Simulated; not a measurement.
The gradient vanishes at this geometry of BH4.

```xyz
5

B      0.0000     0.0000     0.0000
H      1.2053     0.0000     0.0000
H      0.0000     1.2053     0.0000
H     -1.2053     0.0000     0.0000
H      0.0000    -1.2053     0.0000
```
Charge 0, spin multiplicity 2.

Task: Minimum or saddle, according to PBE/6-31G*, unrestricted as run?

Result: Saddle of order 4, 5321i, 666i, 604i, 604i cm⁻¹. Modes (cm⁻¹): 5321i, 666i, 604i, 604i, 933, 2379 (the lowest ones). The lowest imaginary mode moves mainly H2, H3, H4, H5. Stepping along it and relaxing lowers the energy by 37.8 kcal/mol: the bonds are kept, in a shape that is four-coordinate with largest angles of 139° and 139° (that point against this one: sorted bond angles differing by up to 41°), and the point group is then D2d (minimum). Another start of this set ends 0.79 kcal/mol lower than the final point (four-coordinate with largest angles of 128° and 113°; that end against this one: B–H 1.20/1.29 against 1.23 Å; sorted bond angles differing by up to 45°, perhaps another electronic state; C2v). At the final point <S²> = 0.75. At the first point: An imaginary wavenumber of thousands of cm⁻¹ is too large for a motion of nuclei on one smooth surface; it usually comes from a determinant near an instability or a crossing of states.
